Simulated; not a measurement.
Starting geometry of a relaxation: WO2, multiplicity 5.

```xyz
3

W      0.0124     0.0042    -0.6961
O      1.7399    -0.0143     0.3509
O     -1.7523     0.0102     0.3452
```
Charge 0, spin multiplicity 5.

The numbers are results of r2SCANh/def2-TZVP with def2 ECPs, unrestricted, not measurements.

After 14 energy evaluations the energy has fallen by 52.8 kcal/mol and the intended bonds are there, in a shape that is nearly linear, with a very soft bend (29 cm⁻¹). The end point (C2v): minimum.

Final geometry:
```xyz
3

W     -0.0006     0.0003    -0.0505
O      1.7639    -0.0123     0.0028
O     -1.7632     0.0121     0.0476
```

At this level the state lies 54.2 kcal/mol above the end found at multiplicity 1, a broken-symmetry solution with <S²> = 0.72 rather than a pure singlet. At the quintet's end point <S²> = 6.02. Spin–orbit coupling is left out, which matters for heavy atoms. Bonds are judged by distance (1.2 times the sum of covalent radii, 1.32 for bridging hydrogen, 1.5 where pieces are held stiffly; atoms across a flat four-ring of two O, N, S or halogen bridges, and doubly bridged s-block atoms, are not joined).
